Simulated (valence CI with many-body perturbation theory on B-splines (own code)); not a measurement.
## Energy levels of Ra LXXIV

Calculated by configuration interaction combined with many-body perturbation theory (CI+MBPT): five valence electrons over a frozen Dirac-Fock core [Ne], radial functions for each j: 11 s, 11 p, 10 d, 8 f, 5 g, 2 h, with the one-electron correlation potential Σ1, the two-electron term Σ2, the three-electron term Σ3, Breit, model QED; selected CI, second order for the rest, scaled by the run's own slope (own B-spline code, finite nucleus).

The last digits are not significant, and no measured levels were compared; by estimate large intervals hold to a few tenths of a per cent, small ones and those within an open d or f shell to about a per cent. Among the levels kept, up to 3300 cm⁻¹ of a level comes from second order outside the variational space, and about a tenth of that is noise between levels of different J, which matters for small intervals.

Levels 91 to 135 of 172, with energies above the lowest level, (3s^2 3p1/2^2 3p3/2) J=3/2. "Leading %" is the weight of the configuration and term that name the level; weights of strongly mixed levels are sums over their largest components and can fall short. In the jj column 3d3/2^4 stands for four electrons in 3d with j = 3/2. Lifetimes count E1, E2, E3, M1 and M2 decay at the calculated energies, and are blank where another channel may lead or the interval is too uncertain; long ones can be off by a factor of two.

```tsv
No.	Configuration	Term	J	E (× 10³ cm⁻¹)	Leading %	Lifetime	Second component	Leading jj
91	3s2.3p2.3d	2P	3/2	17415	45	662 fs	25 % 3s2.3p2.3d 2D	3s^2 3p3/2^2 3d5/2 (97 %)
92	3s.3p3.3d	2G°	9/2	17421	47	308 fs	39 % 3s.3p3.3d 4G°	3s 3p1/2 3p3/2^2 3d3/2 (98 %)
93	3s2.3p2.3d	2D	5/2	17465	51	545 fs	21 % 3s2.3p2.3d 4P	3s^2 3p3/2^2 3d5/2 (96 %)
94	3s.3p3.3d	4F°	3/2	17503	42	117 fs	17 % 3s.3p3.3d 2D°	3s 3p1/2 3p3/2^2 3d3/2 (87 %)
95	3s.3p3.3d	2F°	7/2	17584	28	107 fs	25 % 3s.3p3.3d 4D°	3s 3p1/2 3p3/2^2 3d3/2 (86 %)
96	3s.3p3.3d	4D°	5/2	17599	25	84.0 fs	22 % 3s.3p3.3d 4P°	3s 3p1/2 3p3/2^2 3d3/2 (94 %)
97	3s.3p3.3d	4D°	1/2	17618	49	108 fs	11 % 3s2.3p.3d2 4D°	3s 3p1/2 3p3/2^2 3d3/2 (82 %)
98	3s.3p3.3d	4P°	3/2	17701	24	59.4 fs	17 % 3s.3p3.3d 4F°	3s 3p1/2 3p3/2^2 3d3/2 (88 %)
99	3s.3p3.3d	4D°	3/2	17735	24	60.0 fs	16 % 3s.3p3.3d 4F°	3s 3p1/2 3p3/2^2 3d3/2 (92 %)
100	3s.3p3.3d	2G°	7/2	17748	59	61.4 fs	10 % 3s.3p3.3d 4D°	3s 3p1/2 3p3/2^2 3d3/2 (95 %)
101	3s.3p3.3d	2F°	5/2	17748	28	73.7 fs	17 % 3s.3p3.3d 4F°	3s 3p1/2 3p3/2^2 3d3/2 (98 %)
102	3s.3p3.3d	2F°	5/2	17786	33	62.7 fs	23 % 3s.3p3.3d 2D°	3s 3p1/2 3p3/2^2 3d3/2 (94 %)
103	3s.3p3.3d	2F°	5/2	17955	14	53.4 fs	13 % 3s.3p3.3d 2D°	3s 3p1/2 3p3/2^2 3d3/2 (71 %)
104	3s.3p3.3d	2P°	3/2	17973	16	63.2 fs	14 % 3s.3p3.3d 4D°	3s 3p1/2 3p3/2^2 3d3/2 (80 %)
105	3s.3p3.3d	4D°	1/2	17997	47	46.4 fs	42 % 3s.3p3.3d 2P°	3s 3p1/2 3p3/2^2 3d3/2 (95 %)
106	3p5	2P°	3/2	18028	14	39.8 fs	10 % 3s2.3p.3d2 4D°	3s 3p1/2 3p3/2^2 3d3/2 (47 %)
107	3s.3p3.3d	2P°	1/2	18047	26	37.5 fs	16 % 3s.3p3.3d 2S°	3s 3p1/2 3p3/2^2 3d3/2 (82 %)
108	3s2.3p.3d2	2G°	7/2	18336	31	41.0 fs	23 % 3s2.3p.3d2 2F°	3s^2 3p3/2 3d3/2^2 (84 %)
109	3s2.3p.3d2	4F°	5/2	18421	21	30.3 fs	12 % 3s2.3p.3d2 2F°	3s^2 3p3/2 3d3/2^2 (63 %)
110	3s2.3p.3d2	4D°	1/2	18433	44	30.8 fs	17 % 3s2.3p.3d2 2P°	3s^2 3p3/2 3d3/2^2 (63 %)
111	3s2.3p.3d2	4D°	3/2	18473	17	28.6 fs	16 % 3s2.3p.3d2 4F°	3s^2 3p3/2 3d3/2^2 (56 %)
112	3s.3p3.3d	6D°	9/2	18557	46	441 fs	25 % 3s.3p3.3d 4G°	3s 3p1/2 3p3/2^2 3d5/2 (97 %)
113	3s.3p3.3d	4D°	7/2	18598	46	350 fs	24 % 3s.3p3.3d 6D°	3s 3p1/2 3p3/2^2 3d5/2 (96 %)
114	3s2.3p.3d2	2P°	3/2	18648	24	28.7 fs	13 % 3s2.3p.3d2 4P°	3s^2 3p3/2 3d3/2^2 (70 %)
115	3s.3p3.3d	4G°	11/2	18800	97	552 fs		3s 3p1/2 3p3/2^2 3d5/2 (97 %)
116	3s.3p3.3d	4F°	9/2	18814	60	438 fs	30 % 3s.3p3.3d 2G°	3s 3p1/2 3p3/2^2 3d5/2 (96 %)
117	3s.3p3.3d	4D°	1/2	18824	39	275 fs	24 % 3s.3p3.3d 2P°	3s 3p1/2 3p3/2^2 3d5/2 (90 %)
118	3s.3p3.3d	4D°	5/2	18949	38	267 fs	13 % 3s.3p3.3d 4P°	3s 3p1/2 3p3/2^2 3d5/2 (94 %)
119	3s.3p3.3d	4D°	3/2	19012	34	208 fs	22 % 3s.3p3.3d 2D°	3s 3p1/2 3p3/2^2 3d5/2 (96 %)
120	3s.3p3.3d	2S°	1/2	19013	44	222 fs	34 % 3s.3p3.3d 2P°	3s 3p1/2 3p3/2^2 3d5/2 (92 %)
121	3s.3p3.3d	2F°	7/2	19032	50	262 fs	15 % 3s.3p3.3d 2G°	3s 3p1/2 3p3/2^2 3d5/2 (86 %)
122	3s.3p3.3d	4D°	5/2	19041	30	194 fs	22 % 3s.3p3.3d 4P°	3s 3p1/2 3p3/2^2 3d5/2 (86 %)
123	3s.3p3.3d	2P°	3/2	19117	45	188 fs	18 % 3s.3p3.3d 4S°	3s 3p1/2 3p3/2^2 3d5/2 (83 %)
124	3s.3p3.3d	4D°	7/2	19129	22	141 fs	12 % 3s.3p3.3d 2F°	3s 3p1/2 3p3/2^2 3d5/2 (79 %)
125	3s.3p3.3d	2G°	9/2	19133	49	163 fs	12 % 3s2.3p.3d2 4G°	3s 3p1/2 3p3/2^2 3d5/2 (68 %)
126	3s.3p3.3d	4D°	5/2	19163	29	138 fs	20 % 3s.3p3.3d 2D°	3s 3p1/2 3p3/2^2 3d5/2 (81 %)
127	3s.3p3.3d	2D°	5/2	19244	36	250 fs	22 % 3s.3p3.3d 2F°	3s 3p1/2 3p3/2^2 3d5/2 (92 %)
128	3s.3p3.3d	4D°	7/2	19270	36	70.4 fs	19 % 3s.3p3.3d 2F°	3s 3p1/2 3p3/2^2 3d5/2 (97 %)
129	3s.3p3.3d	2F°	7/2	19300	42	145 fs	9 % 3s.3p3.3d 4F°	3s 3p1/2 3p3/2^2 3d5/2 (83 %)
130	3s.3p3.3d	2P°	3/2	19301	24	197 fs	19 % 3s.3p3.3d 2D°	3s 3p1/2 3p3/2^2 3d5/2 (82 %)
131	3s.3p2.3d2	6F	3/2	19312	13	683 fs	11 % 3p4.3d 4D	3s 3p1/2 3p3/2 3d3/2^2 (65 %)
132	3s.3p3.3d	2D°	5/2	19330	34	147 fs	23 % 3s.3p3.3d 2F°	3s 3p1/2 3p3/2^2 3d5/2 (88 %)
133	3s.3p3.3d	2S°	1/2	19377	24	157 fs	18 % 3s.3p3.3d 4D°	3s 3p1/2 3p3/2^2 3d5/2 (72 %)
134	3s.3p2.3d2	6F	1/2	19425	46	454 fs	27 % 3s.3p2.3d2 4D	3s 3p1/2 3p3/2 3d3/2^2 (87 %)
135	3s.3p3.3d	2D°	3/2	19437	38	80.6 fs	10 % 3s.3p3.3d 2P°	3s 3p1/2 3p3/2^2 3d5/2 (87 %)
```

Timing: the calculation behind this took 2.3 min on one thread of Intel Xeon Platinum 8559C (Emerald Rapids). The host was shared with other jobs.
